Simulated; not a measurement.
All-electron atom: the astatine anion At- in [Rn]. Method: scalar-relativistic Kohn-Sham, LDA (Slater exchange, Perdew-Wang correlation), spin-polarised, spherical densities, finite nucleus; Fermi nuclear charge, rms radius 5.5391 fm; Watson sphere of charge +0.76 and radius 5.54 bohr; computed with a radial shooting solver on a logarithmic mesh with Libxc functionals.

Unscreened Slater integrals over Kohn-Sham orbitals (cm^-1). They are taken over the spin-up orbitals.

| integral | value |
|---|---|
| F0(6p,6p) | 70160 |
| F2(6p,6p) | 36425 |
| F0(6p,6s) | 81131 |
| G1(6p,6s) | 46431 |
| F0(6p,5d) | 89531 |
| F2(6p,5d) | 25468 |
| G1(6p,5d) | 8533.9 |
| G3(6p,5d) | 7424.8 |
| F0(6p,5p) | 91378 |
| F2(6p,5p) | 19753 |
| G0(6p,5p) | 3126.8 |
| G2(6p,5p) | 4227.9 |
| F0(6s,6s) | 100350 |
| F0(6s,5d) | 119760 |
| G2(6s,5d) | 22831 |
| F0(6s,5p) | 124050 |
| G1(6s,5p) | 9582.5 |
| F0(5d,5d) | 176010 |
| F2(5d,5d) | 92527 |
| F4(5d,5d) | 62219 |
| F0(5d,5p) | 194100 |
| F2(5d,5p) | 99383 |
| G1(5d,5p) | 122260 |
| G3(5d,5p) | 76447 |
| F0(5p,5p) | 220360 |
| F2(5p,5p) | 118870 |

Run time: the calculation behind this took 0.83 s of wall time on one thread (processor not recorded).
